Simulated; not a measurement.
`[CH3][Ga]([Cl])[SeH]` + HCl → `[Cl][Ga]([Cl])[SeH]` + CH₄ at 400 K and 1 bar (ligand exchange at a Ga–C bond).

Program: an electronic-structure code. Geometries: PBE0-D4/def2-TZVP. ΔE: electronic, gas phase. CCSD(T)/CBS adds triple-zeta CCSD(T) − MP2 to the extrapolated MP2 energy (def2 sets, frozen cores). This one scheme is used for every species. For Ga, Se outer-core shells are correlated without core-valence functions, which leaves a few kJ/mol of doubt a bond. Scalar relativity is left out up to krypton. Each species was taken in one conformer, which may not be the lowest.

```
               species  CCSD(T)/CBS energy (Eh)  H − E (kJ/mol)  S (J/(mol·K))
`[CH3][Ga]([Cl])[SeH]`              -4824.99198           152.9          409.8
                   HCl               -460.38127            29.6          195.4
 `[Cl][Ga]([Cl])[SeH]`              -5244.95427            57.8          390.1
                   CH₄                -40.46206           131.3          197.2
```

H − E and S are ideal-gas, rigid-rotor, harmonic terms from PBE0-D4/def2-TZVP, for one conformer and one mirror image of each species. 1 Eh = 2625.50 kJ/mol, R = 8.31446 J/(mol·K).

By hand: ΔE, ΔH, ΔS and ΔG.

ΔE = (-5244.95427) + (-40.46206) − (-4824.99198) − (-460.38127) = -0.04308 Eh = -113.1 kJ/mol. Δ(H − E) = 57.8 + 131.3 − 152.9 − 29.6 = 6.6, so ΔH = -106.5 kJ/mol. ΔS = 390.1 + 197.2 − 409.8 − 195.4 = -17.9 J/(mol·K). ΔG = -106.5 − 400 × (-17.9)/1000 = -99.3 kJ/mol.

By hand: the equilibrium constant, and the temperature at which ΔG would vanish if ΔH and ΔS stayed fixed.

log₁₀ K = −ΔG/(RT ln 10) = 13.0. ΔG = 0 at ΔH/ΔS = 5950 K, far beyond where these terms or the molecules hold.

ΔH outweighs TΔS. A doubt of 5 kJ/mol in ΔE shifts log₁₀ K by 0.7 here. Other conformers and mirror images would add mixing entropy, several J/(mol·K) or more a flexible species. Modes under 60 cm⁻¹, often nearly free rotors, make the harmonic entropy too high. These are equilibria of isolated gas molecules and say nothing of rates. Largest T1 diagnostic: 0.011 (customary marks: 0.02 for closed shells, 0.045 for open ones).

Wall times of runs on species here (2 to 8 atoms): PBE0-D4/def2-TZVP relaxation (4 runs), 0.65 to 58 s each; PBE0-D4/def2-TZVP vibrational analysis (4 runs), 1.5 s to 1.7 min each. They ran on 2 to 4 threads of Arm Neoverse V2 or Intel Xeon Platinum 8488C (where recorded). Some hosts were shared, and the program was a development build.
